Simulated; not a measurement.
Calculated with an electronic-structure code (gas phase, PBE0-D4/def2-TZVP geometries, no zero-point term in ΔE). CCSD(T)/CBS adds triple-zeta CCSD(T) − MP2 to the extrapolated MP2 energy (def2 sets, frozen cores). This one scheme is used for every species. DFT in def2-TZVPP. For Ge outer-core shells are correlated without core-valence functions, which leaves a few kJ/mol of doubt a bond. Scalar relativity is left out up to krypton. Each species was taken in one conformer, which may not be the lowest.

Consider the redistribution: `C=C[SiH](F)N[SiH2]Cl` + `F[Si](F)(Cl)[GeH3]` → `C=C[SiH](F)[GeH3]` + `F[Si](F)(Cl)N[SiH2]Cl`.

Task: Is it downhill or uphill in electronic energy at CCSD(T)/CBS, and by how much? (Estimate.)

Result: Computed: Uphill: ΔE = +4.7 kJ/mol.

Task: What do these levels give: r2SCAN-D4, B2PLYP, r2SCAN, HF/def2-QZVPP, HF/CBS(def2), CCSD/CBS(def2)? (An estimate is asked.)

Result: the program gave: r2SCAN-D4 4.2, B2PLYP 4.3, r2SCAN 3.6, HF/def2-QZVPP -1.4, HF/CBS(def2) -1.3, CCSD/CBS(def2) 3.7 kJ/mol.

Largest T1 diagnostic among the species: 0.012.

In def2-TZVPP, CCSD(T) changes the Hartree–Fock value by +4.8 kJ/mol (the triples alone add +1.0 kJ/mol) and MP2 changes it by +6.0 kJ/mol.

Wall-clock times of runs on species here: CCSD(T)/def2-QZVPP single point (2 runs), 2.6 min each. They ran on one NVIDIA H100 GPU, with 2 to 3 threads (processor not recorded). Some shared GPUs; development build.
